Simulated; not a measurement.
Species: CH$_{5}$NSi, SMILES `C=N[SiH3]` with one electron removed (charge 1, multiplicity 2), formula CH5NSi.

Question: How many basis functions does frozen-core CCSD(T)/cc-pVTZ // r2SCAN-D4/def2-TZVP use, how many core orbitals are frozen, and how many electrons are correlated?

Answer: 164 basis functions and 7 frozen orbitals, which leaves 17 correlated electrons. Core time is of the order of minutes.
